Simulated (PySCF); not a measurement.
## Two-component Hartree-Fock for Bh⁸⁰⁺ (bohrium, charge +80)

Start: [Ar] 3d9; 3d3/2 filled at m_j = -1/2, +1/2, +3/2; 3d5/2 filled at m_j = -5/2, -3/2, -1/2, +1/2, +3/2, +5/2. Calculated with PySCF 2.14 in an uncontracted even-tempered set (14 s from 33 bohr⁻², ratio 2.8; 13 p from 43 bohr⁻², ratio 2.8; 8 d from 43 bohr⁻², ratio 2.8; 3 f from 150 bohr⁻², ratio 3): generalised Hartree-Fock with the X2C-1e Hamiltonian and a Gaussian nucleus; one run each with spin-orbit coupling (SO) screened by Boettger's factors, then bare. This is a chosen level, not necessarily the ground level.

| spinor shell | electrons | ε, screened SO (eV) | ε, bare SO (eV) | weight of nominal j (bare SO) | rms radius, bare SO (bohr) |
| --- | --- | --- | --- | --- | --- |
| 1s1/2 | 2 | -176131.2 | -176121.6 | 1.000 | 0.0118 |
| 2s1/2 | 2 | -40055.2 | -40052.7 | 1.000 | 0.0482 |
| 2p1/2 | 2 | -39056.0 | -39245.3 | 1.000 | 0.0394 |
| 2p3/2 | 4 | -30641.8 | -30607.9 | 1.000 | 0.0513 |
| 3s1/2 | 2 | -14740.9 | -14740.3 | 1.000 | 0.122 |
| 3p1/2 | 2 | -14292.8 | -14339.0 | 1.000 | 0.114 |
| 3p3/2 | 4 | -12154.4 | -12145.5 | 1.000 | 0.137 |
| 3d3/2 | 3 | -11550.6 | -11577.4 | 1.000 | 0.115 |
| 3d5/2 | 6 | -11154.9 | -11139.7 | 1.000 | 0.121 |

| quantity | screened SO | bare SO |
| --- | --- | --- |
| E (hartree) | -34860.31497 | -34871.48748 |
| M_J | 3/2 | 3/2 |
| ⟨J²⟩ | 3.750 | 3.750 |
| ⟨L²⟩ | 6.362 | 6.380 |
| ⟨S²⟩ | 1.111 | 1.130 |

Each row is a mean over spinors that exchange with the open shell spreads, by up to 43.660 eV (3p1/2).

Breit and QED terms are absent; they matter most for the inner s and p1/2 levels.

Densities and radii are taken from the X2C orbitals without a picture-change correction, which distorts them close to the nucleus.
